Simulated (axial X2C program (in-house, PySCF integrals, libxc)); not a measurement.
The numbers below are computed, except where a source is named.
# TsCl⁺: input and output of an EOM-IP-CCSD run

Program: an in-house all-electron X2C program for linear molecules (integrals from PySCF).

Input and command:
```json
{"zs": [117, 17], "q": 1, "bas": ["dyall-cv3z", "dyall-av3z"], "r0": 2.64, "eom": "ip", "rq": 0, "thr": -1.0, "nmax": 95, "grid": [1, 0.96, 1.045, 0.92, 1.09, 1.15]}
```
```bash
python soeom_b.py task.json out
```

Keys: zs atomic numbers; q charge; bas basis sets; r0 starting distance in Å; eom kind of EOM run; rq charge at which the geometry is sought; thr threshold in hartree for freezing inner shells (an s shell follows its p shell); nmax most natural virtual spinors; grid distances as factors.

Output at R = 2.677 Å (near the PBE0 minimum at charge 0 of the determinant lowest at the starting distance; the state shown can have its own minimum elsewhere), reference TsCl:

```
two-component X2C + atomic mean field  HF
basis functions 244  fitting functions 1200  grid points 5083
iter        total energy     max residual
   1     -53850.486793044     9.95e+00
   2     -53850.953987179     2.45e-02
   3     -53850.955919765     2.22e-03
   4     -53850.956140544     1.56e-03
   5     -53850.956216367     2.98e-04
   6     -53850.956240373     1.43e-04
   7     -53850.956244658     4.78e-05
   8     -53850.956245089     1.27e-05
   9     -53850.956245110     5.58e-06
  10     -53850.956245112     1.29e-06
converged
one-electron -72711.62019440  Coulomb 19344.22414238  exact exchange -803.33745121  xc functional 0.00000000  nuclear repulsion 393.17649328  atomic mean-field constant -73.39923517
correlated 14  virtual 244  natural virtual 94  E(MP2) -0.289873313  MP2 remainder -0.014707959
iter   CCSD correlation   residual
   1     -0.292626417   1.04e-01
   2     -0.298933366   4.21e-02
   3     -0.300514177   1.98e-02
   4     -0.300464898   8.67e-03
   5     -0.300500430   2.44e-03
   6     -0.300504887   6.91e-04
   7     -0.300502207   2.20e-04
   8     -0.300503821   9.32e-05
   9     -0.300502513   3.77e-05
  10     -0.300502225   1.37e-05
  11     -0.300502037   5.70e-06
  12     -0.300502023   2.41e-06
(T) -0.011942326  T1 0.0175  D1 0.0434  max T2 0.078
EOM-IP-CCSD roots
2*Omega      energy/Eh   energy/eV  one-particle weight
    1       0.37548658     10.2175      0.923
    1       0.39823619     10.8366      0.860
    1       0.43810175     11.9214      0.053
    1       0.51373540     13.9795      0.000
    3       0.29924011      8.1427      0.961
    3       0.38560596     10.4929      0.923
    3       0.51023104     13.8841      0.000
    5       0.51240249     13.9432      0.000
```
T1 in the output is the amplitude norm over the root of the electron number; divide by √2 for the Lee–Taylor value.

Reference electrons by ω block (each with its −ω partner): 1/2: 37, 3/2: 20, 5/2: 8, 7/2: 2. Root energies count from the CCSD energy of the reference. The reference need not be the lowest state of its species. All roots sought are printed; those with a small one-particle weight need a further excitation, are placed far too high, and may in truth lie low or lowest. Inner shells are frozen, and levels at this size can be off by some tenths of an eV.

Run time: the run behind this (2 atoms in its input) took 16 s of wall time on one thread of Arm Neoverse N1. The host was shared, so the time is rough.
